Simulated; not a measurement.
Reaction (cleavage of the Si–Si bond): `CO[SiH](F)[SiH3]` + `C[SeH]` → `CO[SiH](F)[Se]C` + SiH₄

Gas-phase electronic energies from the program, PBE0-D4/def2-TZVP geometries. CCSD(T)/CBS is the MP2 limit (def2-TZVPP, def2-QZVPP) plus CCSD(T) − MP2 in def2-TZVPP, frozen cores. This one scheme is used for every species. Functionals use def2-TZVPP. For Se outer-core shells are correlated without core-valence functions, which leaves a few kJ/mol of doubt a bond. Scalar relativity is left out up to krypton. One conformer a species, not always the lowest.

```
           species  PBE0-D4 energy (Eh)
`CO[SiH](F)[SiH3]`           -796.10818
          `C[SeH]`          -2441.74215
 `CO[SiH](F)[Se]C`          -2946.11841
              SiH₄           -291.75788
```

Question: Work out ΔE.

Answer: ΔE = (-2946.11841) + (-291.75788) − (-796.10818) − (-2441.74215) = -0.02596 Eh = -68.2 kJ/mol. CCSD(T)/CBS gives -76.3 kJ/mol.

Largest T1 diagnostic among the species: 0.012.

The D4 term adds −6.7 kJ/mol with B3LYP and −3.6 kJ/mol with PBE0; it sums over pairs of atoms, weighted by their polarisabilities, and B3LYP, whose exchange is more repulsive, gets the larger term. From PBE to PBE0 (25 % exact exchange), in def2-TZVPP and without D4, ΔE moves by −4.2 kJ/mol.

B3LYP here is the variant with VWN-RPA as its local correlation; programs differ in this.

Wall times of runs on species here (5 to 13 atoms): PBE0-D4/def2-TZVPP single point (4 runs), 0.45 to 3.5 s each on 2 to 4 threads, plus one NVIDIA H100 GPU for one of the runs; PBE0-D4/def2-TZVP vibrational analysis (3 runs), 9 s to 2.8 min each on 2 to 4 threads. They ran on AMD EPYC 7R13 or Arm Neoverse V1 (where recorded). Some hosts and some GPUs were shared, so the times are rough. The program was a development build.
